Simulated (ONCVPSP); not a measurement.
# Scattering properties, ONCV potential for Tl

| Property | Result |
| --- | --- |
| Element | Tl (Z = 81) |
| Generator | ONCVPSP 4.0.1 |
| Type | optimised norm-conserving Vanderbilt (ONCV) |
| Functional | LDA (Perdew-Zunger) |
| Relativity | scalar-relativistic |
| Frozen core | [Kr] 4d10 4f14 5s2 |
| Valence charge | 19 |
| Reference configuration | 5p6 5d10 6s2 6p1 |
| Partial waves | 6s: rc 1.70 bohr, ncon 3, nbas 7, qcut 3.2 1/bohr, 2 projectors, debl 0.8 Ha; 5p+6p: rc 1.90 bohr, ncon 3, nbas 7, qcut 8.8 1/bohr, 3 projectors, debl 2 Ha; 5d: rc 1.30 bohr, ncon 4, nbas 7, qcut 7.1 1/bohr, 2 projectors, debl 0.5 Ha |
| Local potential | polynomial inside 0.95 bohr (lpopt 1, dvloc0 8 Ha) |
| Core correction | Teter function, fcfact 3.75, rcfact 1.7 |

In the d channel the program set the typed energies aside and used -0.574, 0.250 Ha.

The phase is arctan(r·R′/R) of the radial function R(r), unwrapped; energies in Ha, scanned from -4 to 5 Ha. A pole is an energy at which the radial function vanishes at the test radius. The pseudo phase is shifted by a multiple of π to meet the all-electron one at the reference energy, and phase errors are pseudo minus all-electron; the curves can meet again beyond the range given. Levels narrower than the energy grid can be missing from the lists of poles.

```json
{"channel": "s", "radius (bohr)": "1.72", "reference energy (Ha)": "-0.36", "poles, all-electron": "4.30", "poles, pseudo": "4.27", "unbroken range about the reference energy with phases within 0.05 rad": "above -3.8", "phase error 1 Ha above the reference energy (rad)": "-0.000"}
{"channel": "p", "radius (bohr)": "1.93", "reference energy (Ha)": "-0.09", "poles, all-electron": "-2.67, 4.11", "poles, pseudo": "-2.67, 4.11", "unbroken range about the reference energy with phases within 0.05 rad": "the whole range", "phase error 1 Ha above the reference energy (rad)": "+0.000"}
{"channel": "d", "radius (bohr)": "1.32", "reference energy (Ha)": "-0.57", "poles, all-electron": "2.64", "poles, pseudo": "2.64", "unbroken range about the reference energy with phases within 0.05 rad": "the whole range", "phase error 1 Ha above the reference energy (rad)": "+0.000"}
```

Note: ghosts flagged at negative energy: s at -115.5 eV; GHOST(+) flagged for s at 197.6 eV. A true bound ghost makes a file unfit for plane-wave use.

Phases in the d channel:

```
E (Ha)  all-electron  pseudo
 -3.98         1.050   1.049
 -3.74         1.009   1.008
 -3.50         0.960   0.959
 -3.26         0.899   0.899
 -3.02         0.824   0.824
 -2.78         0.730   0.729
 -2.54         0.608   0.608
 -2.30         0.452   0.452
 -2.06         0.254   0.254
 -1.82         0.018   0.018
 -1.58        -0.238  -0.238
 -1.34        -0.485  -0.485
 -1.10        -0.698  -0.698
 -0.86        -0.868  -0.868
 -0.62        -1.002  -1.002
 -0.38        -1.106  -1.106
 -0.14        -1.188  -1.188
  0.10        -1.255  -1.255
  0.34        -1.309  -1.309
  0.58        -1.354  -1.354
  0.82        -1.392  -1.392
  1.06        -1.425  -1.425
  1.30        -1.454  -1.454
  1.54        -1.480  -1.480
  1.78        -1.502  -1.502
  2.02        -1.524  -1.524
  2.26        -1.543  -1.543
  2.50        -1.561  -1.561
  2.74        -1.578  -1.578
  2.98        -1.594  -1.594
  3.22        -1.610  -1.610
  3.46        -1.625  -1.626
  3.70        -1.640  -1.641
  3.94        -1.655  -1.656
  4.18        -1.671  -1.672
  4.42        -1.686  -1.688
  4.66        -1.702  -1.704
  4.90        -1.719  -1.721
```

Time and hardware: the ONCVPSP run behind this needed 4.8 s (wall time) on one thread (processor not recorded).
